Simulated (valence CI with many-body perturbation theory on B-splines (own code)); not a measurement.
## Bh94+ in three bases

Calculated by valence CI with perturbative core correlation (CI+MBPT): three valence electrons over a frozen Dirac-Fock core [Ne], radial functions for each j: 9 s, 9 p, 8 d, 6 f, 3 g, 1 h, with the one-electron correlation potential Σ1, the two-electron term Σ2, the three-electron term Σ3, Breit, model QED; selected CI, second order for the rest, scaled by the run's own slope (own B-spline code, finite nucleus).

No measured spectrum was set against this ion. As an estimate, large intervals hold to a few tenths of a per cent, small ones and those within an open d or f shell to about a per cent.

The reference run has the lowest level (3s^2 3p1/2) J=1/2 and an ionisation energy of 17264.6 eV. Its largest variational space holds 8367 state functions.

Levels are named by their leading jj configuration (3d3/2^4 stands for four electrons in 3d with j = 3/2), which in mixed levels can hold well under half, so a name can repeat and another be missing. Letters in brackets count levels of one name in rising energy.

Changed runs:
A. basis 6 s, 6 p, 5 d, 3 f, 1 g
B. basis 5 s, 5 p, 4 d, 2 f

Excitation energies of the reference run in cm⁻¹, and shifts in cm⁻¹:

```tsv
Level	Reference	A	B
(3s 3p1/2^2) J=1/2	2521740	-112	-239
(3s^2 3p3/2) J=3/2	18868600	-3.4	-128
(3s 3p1/2 3p3/2) J=3/2 [a]	20951000	-231	-845
(3s 3p1/2 3p3/2) J=5/2	21197800	+52	-176
(3s 3p1/2 3p3/2) J=3/2 [b]	21372700	+9.4	-215
(3s 3p1/2 3p3/2) J=1/2	21592000	+19	-69
(3s^2 3d3/2) J=3/2	22003600	+319	+898
(3s 3p1/2 3d3/2) J=3/2 [a]	23640200	-142	-650
(3s 3p1/2 3d3/2) J=5/2	23907400	+179	+113
(3p1/2^2 3p3/2) J=3/2	23947100	-102	-366
(3s 3p1/2 3d3/2) J=1/2	24300400	+264	+443
(3s 3p1/2 3d3/2) J=3/2 [b]	24503300	+233	+719
Ionisation energy (eV)	17264.6	-0.019	-0.089
```

Run times: 3 timed runs behind this took 14 to 28 s of wall time each, on one thread of Arm Neoverse N1. The hosts were shared, so the times are rough.
